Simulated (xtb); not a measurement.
C4H12O4Ti, triplet, geometry from GFN2-xTB (such geometries of metal compounds can be far from the true shape) (the multiplicity is a formal guess). Base run: GFN2-xTB (xtb).

Geometry (Å):
```xyz
21

Ti     0.2043     0.0172     0.1894
O     -1.5718     0.2091     0.4349
C     -1.7122     0.8994     1.6331
H     -0.9051     1.6584     1.7370
H     -2.6893     1.4089     1.6580
H     -1.6438     0.2081     2.4914
O      0.9111    -0.8101    -1.3094
C      0.0997    -0.8374    -2.4237
H      0.2993     0.0469    -3.0593
H      0.3234    -1.7287    -3.0339
H     -0.9772    -0.8360    -2.1495
O      0.7058    -1.1949     1.4564
C      0.4601    -2.4446     0.9588
H      0.8329    -2.4817    -0.0988
H      1.0106    -3.2073     1.5353
H     -0.6204    -2.6855     0.9456
O      0.7714     1.7312     0.0023
C      0.0918     2.3893    -1.0017
H     -0.9683     2.0567    -1.0484
H      0.1247     3.4782    -0.8299
H      0.5506     2.1813    -1.9868
```
Charge 0, spin multiplicity 3.
All else is at xtb's defaults.
Base energy -32.56117 Eh.

The base run was repeated with changes; each row names its change, and settings that it needs were set with it.

```json
[
 {"change": "base", "ΔE vs base (mEh)": "0.000", "dipole (D)": "2.88", "G_solv (kcal/mol)": "-", "SCF cycles": "18"},
 {"change": "etemp = 3000", "ΔE vs base (mEh)": "-20.372", "dipole (D)": "2.93", "G_solv (kcal/mol)": "-", "SCF cycles": "14"},
 {"change": "alpb = ch2cl2", "ΔE vs base (mEh)": "-17.803", "dipole (D)": "3.25", "G_solv (kcal/mol)": "-11.51", "SCF cycles": "17"},
 {"change": "acc = 0.0001", "ΔE vs base (mEh)": "0.000", "dipole (D)": "2.88", "G_solv (kcal/mol)": "-", "SCF cycles": "27"},
 {"change": "gbsa = acetonitrile", "ΔE vs base (mEh)": "-12.236", "dipole (D)": "3.29", "G_solv (kcal/mol)": "-7.98", "SCF cycles": "16"},
 {"change": "alpb = acetone", "ΔE vs base (mEh)": "-17.555", "dipole (D)": "3.22", "G_solv (kcal/mol)": "-11.32", "SCF cycles": "16"}
]
```

ALPB and GBSA are two models with their own fitted parameters for each solvent, which aren't always the measured dielectric constant.
